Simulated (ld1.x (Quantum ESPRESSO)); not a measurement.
## Reading a pseudo-wave (nobelium (No))

Columns: radius, all-electron u(r) and pseudo u(r) of the 6d shell (level -0.60 eV) of nobelium in the configuration [Xe] 4f14 5d10 6s2 5f14 6p6 6d0 7s1.75 7p0.25; PBE, scalar-relativistic, RRKJ scheme, ld1.x (Quantum ESPRESSO) 7.5.

| r (bohr) | all-electron | pseudo |
| --- | --- | --- |
| 0.198 | -0.1001 | -0.0014 |
| 0.395 | 0.0592 | -0.0107 |
| 0.593 | 0.1737 | -0.0342 |
| 0.790 | 0.0703 | -0.0744 |
| 0.988 | -0.0876 | -0.1311 |
| 1.185 | -0.2220 | -0.1993 |
| 1.383 | -0.3195 | -0.2727 |
| 1.580 | -0.3842 | -0.3430 |
| 1.778 | -0.4249 | -0.4038 |
| 1.975 | -0.4485 | -0.4496 |
| 2.173 | -0.4607 | -0.4788 |
| 2.370 | -0.4652 | -0.4919 |
| 2.568 | -0.4647 | -0.4920 |
| 2.765 | -0.4608 | -0.4835 |
| 2.963 | -0.4548 | -0.4704 |
| 3.160 | -0.4474 | -0.4562 |
| 3.358 | -0.4390 | -0.4428 |
| 3.555 | -0.4298 | -0.4310 |
| 3.753 | -0.4200 | -0.4201 |
| 3.950 | -0.4097 | -0.4097 |
| 4.148 | -0.3989 | -0.3989 |
| 4.345 | -0.3878 | -0.3878 |
| 4.542 | -0.3765 | -0.3765 |
| 4.740 | -0.3651 | -0.3651 |
| 4.938 | -0.3535 | -0.3535 |
| 5.135 | -0.3421 | -0.3421 |

Task: How many radial nodes do the two functions have?

Result: The all-electron 6d function has n − l − 1 = 3 (the table is too coarse to show those close to the nucleus); the pseudo-wave has 0, since the states of the same l below it are removed with the core.

Task: At about which radius was the pseudo-wave matched?

Result: 3.95 bohr, where the columns begin to agree (steps of 0.20 bohr).

Task: Is the pseudo-wave norm-conserving?

Result: Yes: the RRKJ scheme keeps the norm inside the radius equal to the all-electron one, which fixes the energy derivative of the logarithmic derivative at the level.

The run behind this took 2.8 s on one thread (processor not recorded).
